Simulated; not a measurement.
Reactions of `O=C=[N][AlH2]`.

Program: an electronic-structure code. Geometries: PBE0-D4/def2-TZVP. ΔE: electronic, gas phase. CCSD(T)/CBS adds triple-zeta CCSD(T) − MP2 to the extrapolated MP2 energy (def2 sets, frozen cores). This one scheme is used for every species. Functionals use def2-TZVPP. B3LYP here is the variant with VWN-RPA as its local correlation; programs differ in this. One conformer a species, not always the lowest. Close contacts that the SMILES don't draw, and that count in the energies: Al···F 2.01 Å in `CB(F)[NH][AlH2]`.

| reaction | CCSD(T)/CBS(def2) (eV) |
| --- | --- |
| `O=C=[N][AlH2]` + `C=N` → `C=[N][AlH2]` + `N=C=O` | 0.73 |
| `O=C=[N][AlH2]` + `C[SiH2][SiH2]Cl` → `C[SiH2][SiH]([AlH2])Cl` + `N=C=O` | ? |
| `O=C=[N][AlH2]` + `CCO` → `CC[O][AlH2]` + `N=C=O` | 0.11 |
| `O=C=[N][AlH2]` + `CCCS` → `CCC[S][AlH2]` + `N=C=O` | 0.34 |
| `O=C=[N][AlH2]` + `O[Si](O)(O)O` → `O[Si](O)(O)[O][AlH2]` + `N=C=O` | -0.13 |
| `O=C=[N][AlH2]` + `CB(N)F` → `CB(F)[NH][AlH2]` + `N=C=O` | ? |

Problem. Fill in the missing values. (An estimate is asked.)

Solution. The calculation gave: `O=C=[N][AlH2]` + `C[SiH2][SiH2]Cl` → `C[SiH2][SiH]([AlH2])Cl` + `N=C=O`: +1.50 eV; `O=C=[N][AlH2]` + `CB(N)F` → `CB(F)[NH][AlH2]` + `N=C=O`: +0.56 eV.

Largest T1 diagnostic: 0.018, for `N=C=O`.

Wall-clock times of runs on species here (4 to 14 atoms): PBE0-D4/def2-TZVPP single point (14 runs), 0.8 to 9.5 s each; PBE0-D4/def2-TZVP vibrational analysis (11 runs), 11 s to 7.8 min each. They ran on 2 to 4 threads of various AMD EPYC, Arm Neoverse and Intel Xeon processors (where recorded). Some hosts were shared, and the program was a development build.
